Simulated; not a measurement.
The mean radii <r> (bohr) of the occupied orbitals of an atom or ion are listed with their occupations. Calculated with a radial shooting solver on a logarithmic mesh with Libxc functionals: scalar-relativistic Kohn-Sham, SCAN, spin-polarised, spherical densities, finite nucleus; meta-GGA in the generalised Kohn-Sham scheme; Fermi nuclear charge, rms radius of each element as measured or else 0.836 A^(1/3) + 0.57 fm.

| orbital | occ. | <r> |
|---|---|---|
| 1s | 2 | 0.01161 |
| 2s | 2 | 0.04835 |
| 2p | 6 | 0.04645 |
| 3s | 2 | 0.1199 |
| 3p | 6 | 0.1241 |

Name the element and its charge. Open shells, if any, are filled with parallel spins first.

Answer. Z = 102, nobelium, charge +84: No84+ in [Ar]. The 1s radius gives Z: for a bare nucleus <r> = (2 gamma + 1)/(2Z) with gamma = sqrt(1 - (Z/c)^2), 0.01145 bohr for Z = 102, and screening makes it slightly larger (0.01161 here). The occupations add up to 18, and the charge is Z minus that.

Time and hardware: the run behind this needed 0.12 s of wall time on one thread (processor not recorded).
